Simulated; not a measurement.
Results of a calculation; reference values are marked as such.
The plutonium ion Pu+, configuration [Xe] 4f14 5d10 5f6 6s1.5 6p6 7s1.5 (fractional occupations, a model configuration). Level of theory: scalar-relativistic Kohn-Sham, Wu-Cohen GGA, spin-polarised, spherical densities, finite nucleus; open shells are filled with parallel spins first (spin-orbit coupling, left out, can overturn this in heavy ions); Fermi nuclear charge, rms radius 5.8948 fm (a radial shooting solver on a logarithmic mesh with Libxc functionals).

Normalised radial functions P(r) = r R(r), r in bohr:

r	6s up	6p up	6d up
0.0005334	0.0478	0.0009	0.0000
0.0007345	0.0591	0.0014	0.0000
0.001003	0.0720	0.0024	0.0000
0.001382	0.0869	0.0039	0.0000
0.001903	0.1028	0.0065	0.0000
0.002621	0.1183	0.0108	0.0001
0.00358	0.1305	0.0174	0.0002
0.004931	0.1354	0.0282	0.0005
0.00679	0.1262	0.0447	0.0012
0.009351	0.0950	0.0686	0.0027
0.01277	0.0371	0.0994	0.0059
0.01759	-0.0496	0.1352	0.0126
0.02423	-0.1445	0.1632	0.0256
0.03336	-0.2009	0.1594	0.0483
0.04558	-0.1572	0.0959	0.0811
0.06277	0.0181	-0.0404	0.1180
0.08644	0.2322	-0.1909	0.1328
0.119	0.2538	-0.2128	0.0856
0.1626	-0.0423	-0.0090	-0.0351
0.224	-0.3759	0.2760	-0.1654
0.3084	-0.2004	0.2481	-0.1565
0.4247	0.3904	-0.1850	0.0480
0.5803	0.5174	-0.4781	0.2635
0.7991	-0.1872	-0.1339	0.2346
1.1	-0.9230	0.5603	-0.0852
1.515	-0.9372	0.8988	-0.4577
2.07	-0.4994	0.7078	-0.6423
2.851	-0.1434	0.3306	-0.5951
3.926	-0.0207	0.0907	-0.4022
5.407	-0.0012	0.0127	-0.1870
7.387	0.0000	0.0008	-0.0577
10.17	0.0000	0.0000	-0.0092

6s up: eigenvalue -58.641 eV, 5 radial nodes at r = 0.0148, 0.0612, 0.157, 0.346, 0.748 bohr, <r> = 1.41 bohr, 90 % of the charge inside 2.00 bohr. 6p up: eigenvalue -31.526 eV, 4 radial nodes at r = 0.0578, 0.164, 0.377, 0.852 bohr, <r> = 1.74 bohr, 90 % of the charge inside 2.52 bohr. 6d up (empty): eigenvalue -8.406 eV, 3 radial nodes at r = 0.150, 0.400, 1.03 bohr, <r> = 2.84 bohr, 90 % of the charge inside 4.34 bohr.

The run behind this needed 0.49 s (wall time) on one thread (processor not recorded).
